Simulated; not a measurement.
All-electron atom: the chlorine ion Cl0.25+ in [Ne] 3s2 3p(up 2.5, down 2.25) (fractional occupations, a model configuration). Method: non-relativistic Kohn-Sham, SCAN, spin-polarised, spherical densities, point nucleus; meta-GGA in the generalised Kohn-Sham scheme; computed with a radial shooting solver on a logarithmic mesh with Libxc functionals.

Unscreened Slater integrals over Kohn-Sham orbitals (cm^-1). They are taken over the spin-up orbitals.

integral,value
"F0(3p,3p)",111010
"F2(3p,3p)",55312
"F0(3p,3s)",119040
"G1(3p,3s)",78189
"F0(3p,2p)",152620
"F2(3p,2p)",24366
"G0(3p,2p)",9440.6
"G2(3p,2p)",9417.7
"F0(3s,3s)",128930
"F0(3s,2p)",172050
"G1(3s,2p)",12059
"F0(2p,2p)",494780
"F2(2p,2p)",229910

Derived for the open shells (J is the average intra-shell exchange parameter used in DFT+U). 3p: J = F2/5 = 11060 cm^-1.

Timing: the run behind this took 0.2 s of wall time on one thread (processor not recorded).
